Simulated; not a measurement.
Polarisability of the fermium ion Fm+, [Rn] 5f12 7s1, at imaginary frequency. Method: non-relativistic Kohn-Sham, exchange-only LDA, spin-polarised, spherical densities, point nucleus; open shells are filled with parallel spins first (spin-orbit coupling, left out, can overturn this in heavy ions); relativity is left out, which matters for an element this heavy; computed with a radial shooting solver on a logarithmic mesh with Libxc functionals. Response by self-consistent Sternheimer equations with the Hartree and adiabatic exchange-only LDA kernel.

w (hartree),alpha1(iw) (bohr^3)
0.00266,110.2
0.0143,108.3
0.0360,98.45
0.0697,76.69
0.118,50.70
0.186,31.14
0.280,19.63
0.413,13.22
0.605,9.332
0.892,6.561
1.35,4.348
2.12,2.600
3.59,1.333
6.94,0.5193
17.5,0.1181

Static values: alpha1 = 110.3 bohr^3 (16.35 angstrom^3; uncoupled 151.9). C6 = 1081, triple-dipole C9 = 81950 atomic units. One-pole (London) frequency 4 C6 / (3 alpha1^2) = 0.118 hartree, against 0.287 for minus the highest occupied eigenvalue. The dipole shielding factor is 0.989, as the force sum rule N/Z = 0.990 demands.

Time and hardware: the run behind this needed 6.9 s on one thread (processor not recorded).
